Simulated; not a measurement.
Task: The mean radii <r> (bohr) of the occupied orbitals of an atom or ion are listed with their occupations. Calculated with a radial shooting solver on a logarithmic mesh with Libxc functionals: scalar-relativistic Kohn-Sham, exchange-only B88, spin-unpolarised, spherical densities, point nucleus.

| orbital | occ. | <r> |
|---|---|---|
| 1s | 2 | 0.01044 |
| 2s | 2 | 0.04386 |
| 2p | 6 | 0.04359 |
| 3s | 2 | 0.1142 |
| 3p | 6 | 0.1232 |
| 3d | 10 | 0.1133 |
| 4s | 2 | 0.2441 |
| 4p | 6 | 0.2720 |
| 4d | 10 | 0.2808 |
| 4f | 14 | 0.2679 |
| 5s | 2 | 0.4859 |
| 5p | 6 | 0.5601 |
| 5d | 10 | 0.6369 |
| 6s | 2 | 1.021 |
| 6p | 6 | 1.290 |
| 5f | 14 | 0.8014 |
| 7s | 2 | 2.621 |
| 6d | 5 | 1.975 |
| 7d | 1 | 11.44 |

Name the element and its charge.

Result: Z = 108, hassium, charge 0: Hs in [Rn] 5f14 6d5 7s2 7d1. The 1s radius gives Z: for a bare nucleus <r> = (2 gamma + 1)/(2Z) with gamma = sqrt(1 - (Z/c)^2), 0.01033 bohr for Z = 108, and screening makes it slightly larger (0.01044 here). The occupations add up to 108, and the charge is Z minus that.

Timing: the run behind this needed 0.32 s of wall time on one thread (processor not recorded).
